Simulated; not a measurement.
The numbers below are computed, except where a source is named.
Sn, configuration [Kr] 4d9 5s2 5p2 6s1 (not the ground configuration).

Code: a radial shooting solver on a logarithmic mesh with Libxc functionals. Model: Dirac Kohn-Sham, RPBE, spin-unpolarised, spherical densities, point nucleus; open shells are shared between the two j in proportion to 2j + 1.

Energy parts (eV):
| part | energy |
|---|---|
| total | -168118.649 |
| kinetic | 177036.464 |
| electron-nucleus | -407586.896 |
| Hartree | 66922.020 |
| exchange-correlation | -4490.237 |

Orbitals (lengths in bohr, moments of r in powers of bohr; r(90%) holds 90 % of the orbital's charge):
| orbital | occ. | eigenvalue (eV) | <1/r> | r(90%) |
|---|---|---|---|---|
| 1s1/2 | 2 | -29008.54 | 53.10 | 0.0522 |
| 2s1/2 | 2 | -4388.356 | 12.31 | 0.194 |
| 2p1/2 | 2 | -4099.228 | 12.29 | 0.173 |
| 2p3/2 | 4 | -3868.628 | 11.45 | 0.181 |
| 3s1/2 | 2 | -856.4923 | 4.353 | 0.499 |
| 3p1/2 | 2 | -739.1692 | 4.260 | 0.496 |
| 3p3/2 | 4 | -697.0386 | 4.054 | 0.512 |
| 3d3/2 | 4 | -490.0309 | 3.900 | 0.493 |
| 3d5/2 | 6 | -481.3328 | 3.846 | 0.498 |
| 4s1/2 | 2 | -144.7603 | 1.713 | 1.18 |
| 4p1/2 | 2 | -105.5818 | 1.599 | 1.26 |
| 4p3/2 | 4 | -97.9107 | 1.533 | 1.30 |
| 4d3/2 | 3.6 | -36.2155 | 1.259 | 1.63 |
| 4d5/2 | 5.4 | -35.1170 | 1.242 | 1.65 |
| 5s1/2 | 2 | -15.7748 | 0.5848 | 3.24 |
| 5p1/2 | 0.666667 | -8.0271 | 0.4766 | 4.04 |
| 5p3/2 | 1.33333 | -7.3638 | 0.4565 | 4.21 |
| 6s1/2 | 1 | -1.7641 | 0.1800 | 10.1 |

The highest occupied level is 6s1/2 at -1.764 eV. Summed over all electrons, <r^2> = 103.9 bohr^2, which gives a Langevin (diamagnetic) susceptibility term of -82.3 x 10^-6 cm^3/mol. The density falls to 0.001 e/bohr^3 at r = 4.77 bohr.

Cost: the run behind this took 0.2 s of wall time on one thread (processor not recorded).
